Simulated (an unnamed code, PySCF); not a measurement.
This unnamed-code input computes a BLYP/def2-TZVPD energy:

Unnamed-code input:
```yaml
crystal:
  periodic: [false, false, false]
  atoms:
    - {symbol: Bi, position_ang: [-0.00000000, -0.00000000, -0.19967426]}
    - {symbol: F, position_ang: [0.00000000, 0.00000000, 1.84144041]}
basis:
  gaussian:
    orbitals: def2-TZVPD
hamiltonian:
  xc: {name: BLYP}
magnetization: {spin_polarized: true, initial_magnetization: 2}
output: {forces: true}
```

Problem. Write the same calculation for PySCF and say what it gives.

Solution. 
```python
from pyscf import gto, scf, dft

mol = gto.M(
    atom='''
    Bi   -0.00000000   -0.00000000   -0.19967426
    F     0.00000000    0.00000000    1.84144041
    ''',
    basis='def2-tzvpd',
    ecp='def2-tzvp',
    charge=0,
    spin=2,
    symmetry='C2v',
    verbose=4,
)

mf = dft.UKS(mol, xc='blyp').density_fit(auxbasis='def2-universal-jkfit')
mf.grids.level = 3
mf.conv_tol = 1e-9
mf.max_cycle = 100
mf.max_memory = 1500
mf.kernel()
if not mf.converged:
    mf = mf.newton()
    mf.kernel(mf.make_rdm1())
mf.analyze()
```
It gives -314.50206 Eh, and the unnamed code -314.50205 Eh, a difference of 0.01 mEh, from the treatment of integrals and grids.
